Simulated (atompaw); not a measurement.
**What the settings do to the PAW (atompaw) potential of Ge**

Base potential:

Ge, PAW, made with atompaw 4.2.0.5 (PBE, scalar-relativistic). Core [Ar] 3d10, reference 4s2 4p2. Waves: 4s (bound): rc 1.30 bohr; 4s channel at 1.75 Ry: rc 1.30 bohr; 4p (bound): rc 2.20 bohr; 4p channel at 3.55 Ry: rc 2.20 bohr; 4d channel at -0.05 Ry: rc 2.10 bohr; 4d channel at 1.6 Ry: rc 2.20 bohr. Local part: bessel scheme, radius 2.15 bohr. Core correction: smooth core density matched at 2.10 bohr. Augmentation charge: sinc compensation charge, radius 1.95 bohr; PAW radius 2.20 bohr; waves and projectors: custom polynom vanderbiltortho.

All-electron outer shells of the reference configuration (PBE, scalar-relativistic, ld1.x):

| shell | level (eV) | outermost node (bohr) | outermost maximum (bohr) |
| --- | --- | --- | --- |
| 3p | -115.62 | 0.23 | 0.54 |
| 3d | -29.31 | – | 0.50 |
| 4s | -11.73 | 0.77 | 1.75 |
| 4p | -3.90 | 0.82 | 2.22 |

Cutoffs, loose and tight: the cutoffs (Ry, on a coarse ladder) from which the occupation-weighted sum of valence levels, in a spherical-Bessel basis at the reference potential, stays within 10 and 1 mRy of its value at 400 Ry. They see the waves, projectors and local potential, not the compensation charge or the core. A dash means not determined.

A true bound ghost makes a file unfit for plane-wave use even where its test errors are small: the radial tests pick states by their node count and pass the ghost by.

| change | outcome | cutoff, loose | cutoff, tight | bound ghosts |
| --- | --- | --- | --- | --- |
| base | generated | 30 Ry | 50 Ry | s |
| augmentation sinc compensation charge, radius 1.95 bohr; PAW radius 2.20 bohr; waves and projectors: custom rrkj gramschmidtortho | failed: atompaw: The overlap operator has at least one negative eigenvalue! | – | – | – |
| removed wave 4d channel at 1.6 Ry: rc 2.20 bohr | generated | 30 Ry | 50 Ry | s |
| wave 4s channel at 1.75 Ry: rc 1.30 bohr becomes 4s channel at 1.75 Ry: rc 1.52 bohr | generated | 30 Ry | 45 Ry | none |
| wave 4p channel at 3.55 Ry: rc 2.20 bohr becomes 4p channel at 0.15 Ry: rc 2.20 bohr | generated | 30 Ry | 50 Ry | s |
| reference 4s1 4p3 | generated | 25 Ry | 35 Ry | s |
| all radii scaled by about 1.17 (s 1.52, p 2.56, d 2.46 bohr); local potential bessel scheme, radius 2.52 bohr; augmentation sinc compensation charge, radius 2.28 bohr; PAW radius 2.56 bohr; waves and projectors: custom polynom vanderbiltortho; core correction smooth core density matched at 2.46 bohr | failed: atompaw: The overlap operator has at least one negative eigenvalue! | – | – | – |
| core correction smooth core density matched at 1.36 bohr | generated | 30 Ry | 50 Ry | s |
| augmentation sinc compensation charge, radius 1.34 bohr; PAW radius 2.20 bohr; waves and projectors: custom polynom vanderbiltortho | generated | 30 Ry | 50 Ry | s |
| local potential bessel scheme, radius 2.18 bohr | generated | 30 Ry | 50 Ry | s |
| local potential troulliermartins scheme with l = 3 at 0 Ry, radius 2.15 bohr | generated | 30 Ry | 45 Ry | s, d |

Time and hardware: 11 timed runs behind this (2 unconverged or failed) lasted 7 to 8.1 s of wall time each (median 7.5 s), on one thread (processor not recorded).
